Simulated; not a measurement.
Consider the ligand exchange at the Si–N bond: `N[Si@H](F)N[Si@H](N)F` + `CBO` → `CBO[SiH](N)F` + `N[SiH](N)F`.

Isolated molecules relaxed with PBE0-D4/def2-TZVP; ΔE leaves out vibrations. CCSD(T)/CBS adds triple-zeta CCSD(T) − MP2 to the extrapolated MP2 energy (def2 sets, frozen cores). Functionals use def2-TZVPP. B3LYP here is the variant with VWN-RPA as its local correlation; programs differ in this. Each species was taken in one conformer, which may not be the lowest.

Problem. Is it downhill or uphill in electronic energy at CCSD(T)/CBS, and by how much? (Estimate.)

Solution. Computed: Downhill: ΔE = -28.4 kJ/mol.

Problem. What do these levels give: PBE-D4, r2SCAN-D4, PBE0-D4, B3LYP-D4, B2PLYP, PBE, HF/def2-TZVPP, MP2/def2-TZVPP, HF/def2-QZVPP, MP2/def2-QZVPP, SCS-MP2/def2-QZVPP, HF/CBS(def2)? (An estimate is asked.)

Solution. The calculation gave: PBE-D4 -19.1, r2SCAN-D4 -27.0, PBE0-D4 -22.1, B3LYP-D4 -26.6, B2PLYP -32.5, PBE -24.8, HF/def2-TZVPP -47.1, MP2/def2-TZVPP -26.2, HF/def2-QZVPP -48.8, MP2/def2-QZVPP -27.8, SCS-MP2/def2-QZVPP -31.6, HF/CBS(def2) -49.0 kJ/mol.

Largest T1 diagnostic among the species: 0.012.

The D4 term adds +9.0 kJ/mol with B3LYP and +5.1 kJ/mol with PBE0; it sums over pairs of atoms, weighted by their polarisabilities, and B3LYP, whose exchange is more repulsive, gets the larger term. In def2-TZVPP, CCSD(T) changes the Hartree–Fock value by +20.5 kJ/mol (the triples alone add +3.3 kJ/mol) and MP2 changes it by +20.9 kJ/mol.

Wall-clock times of runs on species here (8 to 14 atoms): B3LYP-D4/def2-TZVPP single point (4 runs), 1.6 to 3.9 s each on 2 threads, plus one NVIDIA H100 GPU for 2 of the runs; PBE0-D4/def2-TZVP vibrational analysis (2 runs), 39 s to 1.8 min each on 2 threads. The processor was AMD EPYC 7R13 (where recorded). Some hosts and some GPUs were shared, so the times are rough. The program was a development build.
